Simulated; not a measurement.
Ideal-gas functions of C₂H₃BFNO (`FC/N=C1/BO1`) at 600 K and 1 bar, from a frequency run at PBE0-D4/def2-TZVP.

Molar mass 86.86 g/mol, point group Cs (symmetry number 1), electronic degeneracy 1, moments of inertia 53.347, 183.003, 233.135 u Å². Harmonic wavenumbers (cm⁻¹, unscaled): 93, 161, 227, 401, 493, 554, 676, 809, 819, 976, 1067, 1085, 1187, 1289, 1365, 1416, 1487, 1963, 2762, 3054, 3098.

Use S(trans) = R[1.5 ln M + 2.5 ln T − 1.1517]; rotational temperatures θ = 24.2544 K / I; S(rot) = R[ln(√π/σ · √(T³/θAθBθC)) + 1.5]; for each mode x = 1.438777 ν̃/T, S = R[x/(eˣ − 1) − ln(1 − e⁻ˣ)] and H = RT x/(eˣ − 1); 1 cm⁻¹ = 0.0119627 kJ/mol; R = 8.31446 J/(mol·K).

By hand: the entropy, in J/(mol·K).

Translation 179.1. Rotation: θ = 0.4547, 0.1325, 0.104 K, giving 118.1. Vibration, mode by mode: 20.81, 16.28, 13.47, 8.95, 7.39, 6.54, 5.15, 4.00, 3.92, 2.92, 2.45, 2.37, 1.96, 1.61, 1.39, 1.26, 1.10, 0.43, 0.08, 0.05, 0.04, in all 102.2. Electronic 0.0. Sum 399.4 J/(mol·K).

By hand: H − E and G − E in kJ/mol, counted from the electronic energy.

Zero-point energy ½ × 24982 × 0.0119627 = 149.4; thermal vibration 32.5; translation, rotation and pV give 4 RT = 20.0. H − E = 201.9 kJ/mol, and G − E = 201.9 − 600 × 399.4/1000 = -37.7 kJ/mol.

Vibration gives 26 % of the entropy, 20.8 J/(mol·K) of it from the mode under 150 cm⁻¹: soft modes count most, and the harmonic formula is weakest for them. The sum counts one conformer and one mirror image; others add a mixing term.

Wall times of runs on this molecule (9 atoms): PBE0-D4/def2-TZVP relaxation, 12 s; PBE0-D4/def2-TZVP vibrational analysis, 46 s. They ran on 4 threads of AMD EPYC 9R45. The hosts were shared, and the program was a development build.
